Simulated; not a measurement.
Reactions of `BN(C)[SiH2][SiH3]`.

Program: an electronic-structure code. Geometries: PBE0-D4/def2-TZVP. ΔE: electronic, gas phase. CCSD(T)/CBS adds triple-zeta CCSD(T) − MP2 to the extrapolated MP2 energy (def2 sets, frozen cores). This one scheme is used for every species. Functionals use def2-TZVPP. B3LYP here is the variant with VWN-RPA as its local correlation; programs differ in this. def2 core potentials past Kr. For I, Se outer-core shells are correlated without core-valence functions, which leaves a few kJ/mol of doubt a bond. Scalar relativity is left out up to krypton. Each species was taken in one conformer, which may not be the lowest.

```json
{"reaction": "`BN(C)[SiH2][SiH3]` + `OB(S)Cl` → `BSB(O)Cl` + `CN[SiH2][SiH3]`", "PBE0-D4 (kcal/mol)": "17.7", "B3LYP-D4 (kcal/mol)": "18.6", "HF/CBS(def2) (kcal/mol)": "17.3", "CCSD/CBS(def2) (kcal/mol)": "18.6", "CCSD(T)/CBS(def2) (kcal/mol)": "18.7"}
{"reaction": "`BN(C)[SiH2][SiH3]` + `[AlH2][NH][SiH3]` → `[AlH2][N]([SiH3])[SiH3]` + `BN(C)[SiH3]`", "PBE0-D4 (kcal/mol)": "-9.2", "B3LYP-D4 (kcal/mol)": "-11.8", "HF/CBS(def2) (kcal/mol)": "-15.6", "CCSD/CBS(def2) (kcal/mol)": "-12.9", "CCSD(T)/CBS(def2) (kcal/mol)": "-12.6"}
{"reaction": "`BN(C)[SiH2][SiH3]` + CH₃NH₂ → `BNC` + `CN[SiH2][SiH3]`", "PBE0-D4 (kcal/mol)": "-2.0", "B3LYP-D4 (kcal/mol)": "-2.2", "HF/CBS(def2) (kcal/mol)": "-3.1", "CCSD/CBS(def2) (kcal/mol)": "-1.3", "CCSD(T)/CBS(def2) (kcal/mol)": "-0.9"}
{"reaction": "`BN(C)[SiH2][SiH3]` + `CBC` → `BB(C)C` + `CN[SiH2][SiH3]`", "PBE0-D4 (kcal/mol)": "38.1", "B3LYP-D4 (kcal/mol)": "39.1", "HF/CBS(def2) (kcal/mol)": "37.7", "CCSD/CBS(def2) (kcal/mol)": "39.2", "CCSD(T)/CBS(def2) (kcal/mol)": "40.0"}
{"reaction": "`BN(C)[SiH2][SiH3]` + HI → `CI` + `BN[SiH2][SiH3]`", "PBE0-D4 (kcal/mol)": "-5.4", "B3LYP-D4 (kcal/mol)": "-5.8", "HF/CBS(def2) (kcal/mol)": "-8.2", "CCSD/CBS(def2) (kcal/mol)": "-6.8", "CCSD(T)/CBS(def2) (kcal/mol)": "-6.6"}
{"reaction": "`BN(C)[SiH2][SiH3]` + `[NH2][AlH2]` → `[AlH2][NH][SiH2][SiH3]` + `BNC`", "PBE0-D4 (kcal/mol)": "-3.8", "B3LYP-D4 (kcal/mol)": "-3.7", "HF/CBS(def2) (kcal/mol)": "-5.6", "CCSD/CBS(def2) (kcal/mol)": "-3.4", "CCSD(T)/CBS(def2) (kcal/mol)": "-3.0"}
{"reaction": "`BN(C)[SiH2][SiH3]` + `[SiH3]O[SiH2][SiH3]` → `B[SiH]([SiH3])O[SiH3]` + `CN[SiH2][SiH3]`", "PBE0-D4 (kcal/mol)": "39.1", "B3LYP-D4 (kcal/mol)": "40.5", "HF/CBS(def2) (kcal/mol)": "39.5", "CCSD/CBS(def2) (kcal/mol)": "40.6", "CCSD(T)/CBS(def2) (kcal/mol)": "41.2"}
{"reaction": "`BN(C)[SiH2][SiH3]` + H–F → `BF` + `CN[SiH2][SiH3]`", "PBE0-D4 (kcal/mol)": "2.6", "B3LYP-D4 (kcal/mol)": "0.9", "HF/CBS(def2) (kcal/mol)": "-5.6", "CCSD/CBS(def2) (kcal/mol)": "2.2", "CCSD(T)/CBS(def2) (kcal/mol)": "3.4"}
{"reaction": "`BN(C)[SiH2][SiH3]` + `NC(Cl)=[Se]` → `[SiH3]NC(Cl)=[Se]` + `BN(C)[SiH3]`", "PBE0-D4 (kcal/mol)": "-7.2", "B3LYP-D4 (kcal/mol)": "-10.5", "HF/CBS(def2) (kcal/mol)": "-14.0", "CCSD/CBS(def2) (kcal/mol)": "-11.5", "CCSD(T)/CBS(def2) (kcal/mol)": "-11.4"}
{"reaction": "`BN(C)[SiH2][SiH3]` + `FBN[SiH3]` → `BN(C)[SiH3]` + `FBN([SiH3])[SiH3]`", "PBE0-D4 (kcal/mol)": "-7.1", "B3LYP-D4 (kcal/mol)": "-9.9", "HF/CBS(def2) (kcal/mol)": "-14.2", "CCSD/CBS(def2) (kcal/mol)": "-11.2", "CCSD(T)/CBS(def2) (kcal/mol)": "-10.9"}
```

Largest T1 diagnostic: 0.016, for `NC(Cl)=[Se]`.

Wall-clock times of runs on species here (2 to 15 atoms): PBE0-D4/def2-TZVPP single point (24 runs), 0.15 to 5.5 s each; B3LYP-D4/def2-TZVPP single point (24 runs), 0.25 to 9.5 s each; PBE0-D4/def2-TZVP relaxation (24 runs), 0.76 s to 3.1 min each; CCSD(T)/def2-TZVPP single point (24 runs), 0.25 s to 18 min each; PBE0-D4/def2-TZVP vibrational analysis (22 runs), 1.2 s to 4.5 min each. They ran on 2 to 4 threads of various AMD EPYC, Arm Neoverse and Intel Xeon processors (where recorded). Some hosts were shared, so the times are rough. The program was a development build.
